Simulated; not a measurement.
P2+, configuration [Ne] 3s2 3p1 (the NIST ground configuration). All-electron calculation, scalar-relativistic Kohn-Sham, HCTH/407, spin-polarised, spherical densities, finite nucleus; open shells are filled with parallel spins first; Fermi nuclear charge, rms radius 3.1889 fm. Program: a radial shooting solver on a logarithmic mesh with Libxc functionals.

Normalised radial functions P(r) = r R(r), r in bohr:

r        2s down  3s down
0.01269   0.3237   0.1043
0.01431   0.3556   0.1145
0.01613   0.3892   0.1254
0.01819   0.4245   0.1367
0.0205    0.4608   0.1483
0.02312   0.4977   0.1602
0.02607   0.5343   0.1719
0.02963   0.5721   0.1839
0.0334    0.6048   0.1943
0.03766   0.6334   0.2034
0.04246   0.6560   0.2104
0.04788   0.6704   0.2146
0.05398   0.6741   0.2153
0.06086   0.6644   0.2116
0.06917   0.6359   0.2016
0.07799   0.5891   0.1855
0.08794   0.5203   0.1621
0.09915   0.4270   0.1306
0.1118    0.3081   0.0907
0.126     0.1633   0.0423
0.1421   -0.0061  -0.0140
0.1615   -0.2101  -0.0811
0.1821   -0.4172  -0.1483
0.2053   -0.6316  -0.2164
0.2315   -0.8433  -0.2812
0.261    -1.0405  -0.3375
0.2943   -1.2105  -0.3798
0.3318   -1.3413  -0.4022
0.3771   -1.4263  -0.3983
0.4252   -1.4479  -0.3642
0.4794   -1.4114  -0.2982
0.5406   -1.3203  -0.2007
0.6095   -1.1833  -0.0746
0.6872   -1.0134   0.0735
0.7748   -0.8265   0.2345
0.8806   -0.6276   0.4074
0.9929   -0.4574   0.5577
1.119    -0.3138   0.6846
1.262    -0.2016   0.7777
1.423    -0.1204   0.8274
1.605    -0.0663   0.8284
1.809    -0.0332   0.7815
2.056    -0.0142   0.6864
2.318    -0.0056   0.5708
2.614    -0.0020   0.4505
2.947    -0.0006   0.3389
3.323    -0.0002   0.2395
3.747    0.0000   0.1531
4.224    0.0000   0.0858
4.801    0.0000   0.0401
5.413    0.0000   0.0173
6.104    0.0000   0.0066
6.882    0.0000   0.0022

2s down: eigenvalue -198.90 eV, 1 radial node at r = 0.142 bohr, <r> = 0.518 bohr, 90 % of the charge inside 0.812 bohr. 3s down: eigenvalue -33.068 eV, 2 radial nodes at r = 0.138, 0.649 bohr, <r> = 1.77 bohr, 90 % of the charge inside 2.66 bohr.

Empty levels of this run are not shown, since the potential may be unsettled where no density lies.

Run time: the calculation behind this took 0.26 s of wall time on one thread (processor not recorded).
